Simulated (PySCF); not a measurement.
Correlation energy of Lr⁺ (lawrencium, charge +1)

Starting occupation: [Rn] 5f14 7s2. Computed with PySCF 2.14 in dyall-v2z with one added diffuse shell each of s, p, d, f type (27s24p18d13f, 280 functions), with X2C-1e with screened-nucleus spin-orbit coupling, Gaussian nucleus. Frozen: [Xe] 4f14 5d10; 24 electrons correlated; the 244 highest virtual spinors left out.

MP2 pair energies summed by pair of shells (mhartree):

```tsv
pair	energy	share (%)
5f5/2-5f7/2	-117.19	19.1
5f7/2-5f7/2	-74.28	12.1
5f7/2-6p3/2	-53.28	8.7
6p3/2-6p3/2	-47.94	7.8
5f5/2-6p3/2	-44.44	7.3
5f5/2-5f5/2	-39.56	6.5
6p1/2-6p3/2	-38.07	6.2
6p3/2-7s1/2	-31.19	5.1
5f7/2-6p1/2	-30.42	5.0
7s1/2-7s1/2	-18.61	3.0
5f7/2-6s1/2	-18.04	2.9
5f5/2-6p1/2	-17.63	2.9
6p3/2-6s1/2	-16.39	2.7
5f5/2-6s1/2	-13.77	2.2
5f7/2-7s1/2	-12.50	2.0
6p1/2-7s1/2	-8.75	1.4
6p1/2-6p1/2	-8.64	1.4
5f5/2-7s1/2	-8.28	1.4
6p1/2-6s1/2	-7.28	1.2
6s1/2-6s1/2	-4.08	0.7
6s1/2-7s1/2	-2.05	0.3
```

Total MP2 correlation energy: -612.39 mhartree.

The virtual space was cut to 110 spinors, which keep -587.72 of the -612.39 mhartree of MP2 correlation.

```json
{"level": "CCSD", "correlation energy (mhartree)": "-534.18"}
```

Diagnostics: T1 = 0.0092, largest double amplitude 0.078.

Cost of the coupled-cluster step: 340 s of wall time on 8 threads of Neoverse-V2 (shared host), for 24 occupied and 110 virtual spinors.

The coupled-cluster values are those of the cut space; adding the MP2 remainder, -24.67 mhartree, estimates the full space.

This basis was not built for core-valence correlation, so the inner-shell part is incomplete.
